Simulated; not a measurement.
Compare A (`BCCOC`) with its isomer B (`BCC(C)O`).

Computed with an electronic-structure code on PBE0-D4/def2-TZVP structures; ΔE is electronic, products minus reactants. CCSD(T)/CBS adds triple-zeta CCSD(T) − MP2 to the extrapolated MP2 energy (def2 sets, frozen cores). DFT in def2-TZVPP. B3LYP here is the variant with VWN-RPA as its local correlation; programs differ in this. Each species was taken in one conformer, which may not be the lowest.

(1) Which isomer does CCSD(T)/CBS put lower? Give the gap. (Best estimate.)

(2) Give E(B) − E(A) in kJ/mol with PBE-D4, B2PLYP, B3LYP, CCSD/def2-TZVPP, ωB97M-V, PBE0-D4, HF/def2-TZVPP. (Estimate.)

Largest T1 diagnostic: 0.010.

Answers

(1) Computed: B, by 56.1 kJ/mol.

(2) The program gave: PBE-D4 -48.2, B2PLYP -48.2, B3LYP -42.9, CCSD/def2-TZVPP -52.9, ωB97M-V -52.5, PBE0-D4 -50.8, HF/def2-TZVPP -42.3. None reverses the order clearly.

The D4 term adds −3.5 kJ/mol with B3LYP and −1.8 kJ/mol with PBE0; it sums over pairs of atoms, weighted by their polarisabilities, and B3LYP, whose exchange is more repulsive, gets the larger term. In def2-TZVPP, CCSD(T) changes the Hartree–Fock value by −11.4 kJ/mol (the triples alone add −0.9 kJ/mol) and MP2 changes it by −15.8 kJ/mol.

Wall times of runs on species here (14 atoms): PBE-D4/def2-TZVPP single point (2 runs), 2.3 to 2.4 s each; B97M-V/def2-TZVPP single point, 6.5 s; PBE0-D4/def2-TZVP relaxation (2 runs), 18 to 30 s each; PBE0-D4/def2-TZVP vibrational analysis, 2.5 min. They ran on 4 threads of AMD EPYC 7B13 or Intel Xeon at 2.6 GHz. The hosts were shared, and the program was a development build.
